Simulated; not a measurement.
## Two structures, one formula

The two ends of one reaction step of C$_{2}$H$_{7}$GaS, closed shell (PBE0-D4/def2-TZVP).

A:

```
11
angstrom
Ga -0.2290 0.4413 0.2312
S 1.7246 -1.0953 -0.6240
C 0.4278 0.7265 1.8792
H 1.9870 -1.3300 0.6735
C -1.4112 0.4460 -1.3140
H 1.1151 -2.2845 -0.7794
H 1.3897 0.3432 2.2008
H -0.0620 1.3940 2.5792
H -0.8813 0.7922 -2.2029
H -1.8083 -0.5516 -1.5097
H -2.2524 1.1182 -1.1338
```

B:

```xyz
11
angstrom
Ga 0.2430 -0.2212 -0.0047
S 1.5779 -1.8365 -0.7333
C 0.6621 0.4638 1.7859
H 1.4257 -0.1377 2.2794
C -1.2043 0.3575 -1.2014
H 0.9639 -1.9760 -1.9193
H 1.0263 1.4923 1.7134
H -0.2344 0.4793 2.4103
H -0.8004 0.6373 -2.1770
H -1.9057 -0.4655 -1.3599
H -1.7542 1.2067 -0.7932
```

Basis: def2-TZVPP; cores frozen in the correlated methods. Filled d shells of the heavier atoms are correlated. The def2 sets are not built for correlating such inner shells, so the correlated values are less sure here. B3LYP uses VWN-RPA correlation.

**Question.** Which structure is lower at CCSD(T), and by how much? (An estimate is asked for; the value comes from the calculation.)

**Answer.** Computed: B, by 70.51 kcal/mol (electronic energy, against the other). By their contacts, A is C₂H₇GaS ([CH2][Ga]([CH3])[SH2]) and B is C₂H₇GaS ([CH3][Ga]([CH3])[SH]).

All methods give the same order:

```json
{"method": "SPW92", "E(B) − E(A) (kcal/mol)": "-66.57"}
{"method": "PBE-D4", "E(B) − E(A) (kcal/mol)": "-67.40"}
{"method": "BLYP-D4", "E(B) − E(A) (kcal/mol)": "-65.90"}
{"method": "r2SCAN-D4", "E(B) − E(A) (kcal/mol)": "-70.70"}
{"method": "B97M-V", "E(B) − E(A) (kcal/mol)": "-71.47"}
{"method": "PBE0-D4", "E(B) − E(A) (kcal/mol)": "-72.14"}
{"method": "B3LYP-D4", "E(B) − E(A) (kcal/mol)": "-69.93"}
{"method": "r2SCAN0-D4", "E(B) − E(A) (kcal/mol)": "-73.85"}
{"method": "BHLYP-D4", "E(B) − E(A) (kcal/mol)": "-74.94"}
{"method": "CAM-B3LYP-D4", "E(B) − E(A) (kcal/mol)": "-72.24"}
{"method": "wB97X-V", "E(B) − E(A) (kcal/mol)": "-73.96"}
{"method": "wB97M-V", "E(B) − E(A) (kcal/mol)": "-71.89"}
{"method": "B2PLYP", "E(B) − E(A) (kcal/mol)": "-70.68"}
{"method": "PBE-QIDH", "E(B) − E(A) (kcal/mol)": "-74.27"}
{"method": "RPA on PBE", "E(B) − E(A) (kcal/mol)": "-68.67"}
{"method": "HF", "E(B) − E(A) (kcal/mol)": "-80.67"}
{"method": "MP2", "E(B) − E(A) (kcal/mol)": "-71.20"}
{"method": "CCSD", "E(B) − E(A) (kcal/mol)": "-72.50"}
{"method": "CCSD(T)", "E(B) − E(A) (kcal/mol)": "-70.51"}
```

T1 diagnostic: at most 0.014. The restricted Hartree–Fock reference is unstable towards an unrestricted one at one or more of these structures.

Labels in which every atom is bracketed show which atoms are joined, not bond orders.

For scale, one of the runs: CCSD(T)/def2-TZVPP, 250 basis functions, launched by `dft run in.yaml --threads 8 --pin off --events-out ev --progress --plain --max-ram 19148MiB`. Hardware: 8 CPU threads of an Arm Neoverse V1, shared host. Wall time 100 s; peak host memory 5.2 GiB.
